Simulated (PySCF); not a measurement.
Order these species by their calculated properties.

Each SMILES stands for a single optimised conformer of the isolated species, non-relativistic unless stated; the electronic structure was computed with PySCF and density fitting.

The conformers computed, where there is a choice (atom-mapped SMILES and torsion angles):
- `[SH:1][C@:2]12[CH2:3][C@H:4]1[CH2:5]2`: H–S1–C2–C3 -99°
- `[CH:1]#[C:2][CH2:3][S:4][CH3:5]`: C2–C3–S4–C5 62°
- `[CH2:1]=[CH:2][C:3]([CH3:4])=[S:5]`: C1–C2–C3–C4 0°

The conformers of `C[C@H]1[C@@H]2CC[C@H]1C2` and `C1CCC2(C1)CC2` aren't listed.

Question: Rank by dipole moment, lowest first (PBE0-D3(BJ)/def2-SVP).
A. `S[C@]12C[C@H]1C2`
B. `[CH2]C#CC#N` [radical]
C. `C#CCSC`
D. `S=C(C=C)C`

Answer: A (0.65 D), C (1.29 D), D (2.92 D), B (4.46 D).

Give the two extremes of that set in atomic units.

`S[C@]12C[C@H]1C2`: 0.25 au; `[CH2]C#CC#N` [doublet state]: 1.75 au.

Question: Rank by lowest singlet excitation, highest first (TDDFT B3LYP/def2-SVPD at PBE0-D3(BJ)/def2-SVP geometries).
A. `C[C@H]1[C@@H]2CC[C@H]1C2`
B. `C[O][Cu]<-[AsH3]`
C. `N#Cc1cccn1[SiH3]`
D. `C1CCC2(C1)CC2`
E. `C(#C)c1nccn1[SiH3]`

Answer: A (7.56 eV), D (6.97 eV), C (5.26 eV), E (5.01 eV), B (3.47 eV).

By how much do the two ends of that ranking differ?

By 4.09 eV, between `C[C@H]1[C@@H]2CC[C@H]1C2` and `C[O][Cu]<-[AsH3]`.

Question: Rank by vertical ionisation energy, highest first (ΔSCF B3LYP/def2-SVPD at PBE0-D3(BJ)/def2-SVP geometries).
A. `C1CCC2(C1)CC2`
B. `C1C[C@@H]2[C@@H](C)[C@H]1C2`
C. `C#Cc1nccn1[SiH3]`
D. `N#Cc1cccn1[SiH3]`

Answer: B (9.96 eV), A (9.43 eV), D (8.75 eV), C (8.41 eV).

Give the two extremes of that set in kJ/mol.

`C#Cc1nccn1[SiH3]`: 811 kJ/mol; `C[C@H]1[C@@H]2CC[C@H]1C2`: 961 kJ/mol.

Question: Rank by HOMO energy, highest first (B3LYP/def2-SVPD at PBE0-D3(BJ)/def2-SVP geometries).
A. `C1CCC2(C1)CC2`
B. `C[O][Cu]<-[AsH3]`
C. `C[C@H]1[C@@H]2CC[C@H]1C2`
D. `c1(n(ccn1)[SiH3])C#C`
E. `N#Cc1cccn1[SiH3]`

Answer: B (-5.52 eV), D (-6.40 eV), E (-6.72 eV), A (-7.28 eV), C (-7.89 eV).

Give the two extremes of that set in hartree.

`C[C@H]1[C@@H]2CC[C@H]1C2`: -0.290 Eh; `C[O][Cu]<-[AsH3]`: -0.203 Eh.

Question: Rank by static isotropic polarisability, lowest first (B3LYP/def2-SVPD at PBE0-D3(BJ)/def2-SVP geometries).
A. `C#Cc1nccn1[SiH3]`
B. `C#[C][GaH2-][AsH3+]`
C. `[SiH3]n1cccc1C#N`
D. `C1CCC2(C1)CC2`

Answer: D (79.5 au), B (89.9 au), C (96.4 au), A (99.5 au).

Question: Rank by smallest rotational constant, highest first (PBE0-D3(BJ)/def2-SVP).
A. `C[O][Cu]<-[AsH3]`
B. `N#Cc1cccn1[SiH3]`
C. `[CH2]C#CC#N` [radical]
D. `[PH2-]`

Answer: D (122.899 GHz), C (2.168 GHz), B (1.026 GHz), A (0.968 GHz).

Wall time of the runs: PBE0-D3(BJ)/def2-SVP geometry optimisation (7 runs, 3 to 14 atoms), 1.1 s to 2.1 min each; TDDFT B3LYP/def2-SVPD (6 runs, 10 to 19 atoms), 43 s to 6.5 min each. They ran on one thread of various AMD EPYC and Arm Neoverse processors (where recorded). Each time covers all that its run computed. Some hosts were shared with other jobs, which can slow a run.
